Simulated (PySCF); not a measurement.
Input and output

[Gd(ox)]+ (singlet in the valence; each metal's 4f electrons, 7 of them, lie in its core potential, out of spins and levels). PySCF 2.14.0, RKS CAM-B3LYP, Gd lcecp-1-SVP with ECP53, O def2-SVP, C def2-SVP; non-relativistic Hamiltonian with scalar-relativistic core potentials where named; density fitting; no spin-orbit coupling. Purpose: level CAM-B3LYP.

```python
mol = gto.M(atom='''
Gd     0.00000     0.00000    -0.76105
O      1.25174    -0.00000     0.81734
O     -1.25174     0.00000     0.81734
C      0.78501    -0.00000     2.10869
C     -0.78501     0.00000     2.10869
O      1.44868    -0.00000     3.08006
O     -1.44868     0.00000     3.08006''',
    basis={'Gd': 'lcecp-1-SVP', 'O': 'def2-SVP', 'C': 'def2-SVP'},
    ecp={'Gd': 'lcecp-1-SVP'},
    charge=1, spin=0)
mf = dft.RKS(mol, xc='CAMB3LYP')
mf.grids.atom_grid = (75, 302)  # f atoms: unpruned, at least (60, 302)
mf = mf.density_fit()  # fitting sets: Gd AutoAux, O def2-universal-JKFIT, C def2-universal-JKFIT
mf.conv_tol = 1e-08; mf.max_cycle = 55
mf.kernel(dm0)  # dm0: converged density of the relaxed state
mf.nuc_grad_method().kernel()
```

Run from Python with OMP_NUM_THREADS=2; the lines above give its settings. Where DIIS fails, smearing, a level shift and second-order steps follow.
It took 18 s on 2 threads of Arm Neoverse V1 (shared host), from an already converged density.

**Question.** Where do the frontier levels lie, over both spins?

**Answer.** HOMO -13.38 eV, LUMO -7.28 eV. The 4f levels lie in the core potential and are missing.

**Question.** What does the SCF print?

**Answer.** 
```
init E= -412.406229695194
cycle= 1 E= -412.407461870267  delta_E= -0.00123  |g|= 0.0682  |ddm|= 0.192
cycle= 2 E= -412.406393648835  delta_E= 0.00107  |g|= 0.103  |ddm|= 0.125
cycle= 3 E= -412.408387068936  delta_E= -0.00199  |g|= 0.00387  |ddm|= 0.0735
cycle= 4 E= -412.408390405014  delta_E= -3.34e-06  |g|= 0.00292  |ddm|= 0.00683
...
cycle= 7 E= -412.408392686533  delta_E= -2.41e-08  |g|= 6.26e-05  |ddm|= 0.000498
cycle= 8 E= -412.408392688872  delta_E= -2.34e-09  |g|= 1.19e-05  |ddm|= 0.000167
Extra cycle  E= -412.408392688922  delta_E= -5e-11  |g|= 8.92e-06  |ddm|= 2.53e-05
converged SCF energy = -412.408392688922
```

**Question.** What are the Mulliken charges and spins?

**Answer.** 
```
atom  charge (e)  spin (e)
 Gd1       1.528     0.000
  O2      -0.437     0.000
  O3      -0.437     0.000
  C4       0.213     0.000
  C5       0.213     0.000
  O6      -0.040     0.000
  O7      -0.040     0.000
```
The spin of the 4f electrons in the core isn't counted.

**Question.** What forces act on the atoms (eV/Å)?

**Answer.** 
```
Gd   0.00  0.00 -0.06
O    0.04  0.00 -0.07
O   -0.04  0.00 -0.07
C    0.08  0.00  0.21
C   -0.08  0.00  0.21
O   -0.08  0.00 -0.11
O    0.08  0.00 -0.11
```
Forces carry noise of the integration grid, about 0.01 to 0.03 eV/Å.

The geometry was relaxed with PBE0 (Gd lcecp-1-SVP with ECP53, O def2-SVP, C def2-SVP).

An lcecp potential fixes the number of 4f electrons, so in runs with it no electron can move into or out of that shell.
